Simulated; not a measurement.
Isolated molecules relaxed with PBE0-D4/def2-TZVP; ΔE leaves out vibrations. CCSD(T)/CBS adds triple-zeta CCSD(T) − MP2 to the extrapolated MP2 energy (def2 sets, frozen cores). This one scheme is used for every species. Functionals use def2-TZVPP. For Se outer-core shells are correlated without core-valence functions, which leaves a few kJ/mol of doubt a bond. Scalar relativity is left out up to krypton. Each species was taken in one conformer, which may not be the lowest.

`B[Se]C=C` + `OBO` → `C=COBO` + `B[SeH]`  (substitution at a C–Se bond)

| level | ΔE (kcal/mol) | difference from CCSD(T)/CBS |
| --- | --- | --- |
| r2SCAN-D4 | 9.4 | -1.5 |
| PBE0-D4 | 9.7 | -1.2 |
| ωB97M-V | 9.0 | -1.9 |
| B2PLYP | 9.9 | -1.0 |
| PBE | 9.6 | -1.3 |
| PBE0 | 9.4 | -1.5 |
| SCS-MP2/def2-TZVPP | 11.5 | 0.6 |
| CCSD/def2-TZVPP | 10.0 | -0.9 |
| HF/def2-QZVPP | 6.5 | -4.4 |
| CCSD/CBS(def2) | 10.3 | -0.6 |
| CCSD(T)/CBS | 10.9 | 0 |

Largest T1 diagnostic among the species: 0.013.

In def2-TZVPP, CCSD(T) changes the Hartree–Fock value by +4.0 kcal/mol (the triples alone add +0.6 kcal/mol) and MP2 changes it by +6.2 kcal/mol.

CCSD(T)/CBS has its own doubt, a few kJ/mol and more with outer-core shells, so smaller differences from it don't rank the levels.

Wall times of runs on species here (5 to 10 atoms): PBE0-D4/def2-TZVPP single point (4 runs), 1.2 to 4.9 s each; PBE0-D4/def2-TZVP vibrational analysis (3 runs), 31 s to 2.9 min each. They ran on 2 threads of AMD EPYC 7R13 or Arm Neoverse V2 (where recorded). Some hosts were shared with other jobs. The program was a development build.
